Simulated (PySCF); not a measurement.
Identify the unknown among the candidates.

All candidates are C7H13PS.

| technique | computed result |
| --- | --- |
| 1H NMR | chemical shifts (computed TMS as zero) by class: 2.17 (3 H), 1.86 (2 H), 1.64 (2 H), 1.30 (6 H) ppm [GIAO PBE0/pcSseg-1] |
| Rotational structure | rotational constants A, B, C: 1.131, 0.831, 0.726 GHz [GFN2-xTB] |
| NMR, other nuclei | isotropic shieldings of nuclei other than C and H, by class: 300 (1 P), 716 (1 S) ppm [GIAO PBE0/pcSseg-1] |
| Dipole | 5.11 D [PBE0/pcSseg-1] |
| 13C NMR | chemical shifts (computed TMS as zero) by class: 113.6 (1 C), 81.0 (1 C), 35.1 (2 C), 9.6 (2 C), 5.8 (1 C) ppm [GIAO PBE0/pcSseg-1] |

The electronic properties come from PySCF, for the isolated species, density fitting. Levels stand in brackets. Geometry: GFN2-xTB, one conformer, isolated molecule. NMR classes are plain means over equivalent atoms (diastereotopic ones count apart unless rotation or inversion swaps them), as if these changed places fast.

Question: Which candidate is it?
A. `CCC[P@@]1(=S)C=C1CC`
B. `CC#CP(=S)(CC)CC`
C. `CP(=S)(C1CC1)C1CC1`
D. `CCC1=CC[P@@](C)(=S)C1`

Answer: B. It is `CC#CP(=S)(CC)CC`. Numbering: `[CH3:1][C:2]#[C:3][P:4](=[S:5])([CH2:6][CH3:7])[CH2:8][CH3:9]`. 7 carbons fall into 5 classes; from least to most shielded: alkyne carbon [C2] (113.6 ppm), alkyne carbon [C3] (81.0 ppm), sp3 carbon bound to phosphorus [C6/C8] (35.1 ppm, 2 C, up to 8.0 ppm apart in this geometry), methyl carbon [C7/C9] (9.6 ppm, 2 C, up to 2.1 ppm apart in this geometry), propargylic carbon [C1] (5.8 ppm). Hydrogen classes from least to most shielded: 3 H on a propargylic carbon, C1 (2.17 ppm), 2 H on 2 like atoms (sp3 carbon bound to phosphorus), C6/C8 (1.86 ppm), 2 H on 2 like atoms (sp3 carbon bound to phosphorus), C6/C8 (1.64 ppm, a mean of values up to 1.0 ppm apart in this geometry), 6 H on 2 methyl carbons, C7/C9 (1.30 ppm, a mean of values up to 1.2 ppm apart in this geometry). The other shieldings belong to: 300 ppm, phosphorus bonded to 3 C and S [P4]; 716 ppm, sulfur bonded to P [S5]. The optimised geometry has point group C1 and is an asymmetric top.

The others, at the same levels:
- `CCC[P@@]1(=S)C=C1CC` fails: it has 7 carbon classes against 5; its computed 13C shifts are 183.4 (1 C), 152.1 (1 C), 49.8 (1 C), 26.0 (1 C), 20.0 (1 C), 17.6 (1 C), 12.5 (1 C) ppm, 1H shifts are 8.80 (1 H), 2.89 (1 H), 2.87 (1 H), 2.60 (1 H), 2.26 (1 H), 1.62 (1 H), 1.33 (3 H), 1.25 (3 H), 1.08 (1 H) ppm and rotational constant A is 1.491 GHz (against 1.131 GHz).
- `CP(=S)(C1CC1)C1CC1` fails: it has 4 carbon classes against 5; its computed 13C shifts are 25.1 (1 C), 13.6 (2 C), 2.9 (2 C), 1.9 (2 C) ppm, 1H shifts are 1.62 (3 H), 0.93 (2 H), 0.85 (2 H), 0.79 (2 H), 0.59 (2 H), 0.54 (2 H) ppm and rotational constant A is 1.581 GHz (against 1.131 GHz).
- `CCC1=CC[P@@](C)(=S)C1` fails: it has 7 carbon classes against 5; its computed 13C shifts are 152.8 (1 C), 128.0 (1 C), 45.7 (1 C), 45.4 (1 C), 31.6 (1 C), 22.4 (1 C), 16.5 (1 C) ppm, 1H shifts are 5.65 (1 H), 2.83 (1 H), 2.58 (1 H), 2.47 (1 H), 2.45 (1 H), 2.28 (1 H), 1.94 (1 H), 1.52 (3 H), 1.02 (3 H) ppm and rotational constant A is 2.378 GHz (against 1.131 GHz).

Each candidate is one conformer, not necessarily the lowest. The conformers computed, where there is a choice (atom-mapped SMILES and torsion angles):
- `[CH3:1][C:2]#[C:3][P:4](=[S:5])([CH2:6][CH3:7])[CH2:8][CH3:9]`: C3–P4–C6–C7 51°, C3–P4–C8–C9 72°
- `[CH3:1][CH2:2][CH2:3][P@@:4]1(=[S:5])[CH:6]=[C:7]1[CH2:8][CH3:9]`: C1–C2–C3–P4 60°, C2–C3–P4–S5 51°, C6–C7–C8–C9 3°
- `[CH3:1][P:2](=[S:3])([CH:4]1[CH2:5][CH2:6]1)[CH:7]1[CH2:8][CH2:9]1`: C1–P2–C4–C5 -94°, C1–P2–C7–C8 86°

The conformers of `CCC1=CC[P@@](C)(=S)C1` aren't listed.

Timing: 4 timed runs behind this (PBE0/pcSseg-1 NMR shielding; inputs of 22 atoms) took 47 s to 2.4 min of wall time each, on one thread of Arm Neoverse V1 or Arm Neoverse V2 (where recorded). Some hosts were shared with other jobs, which can slow a run.
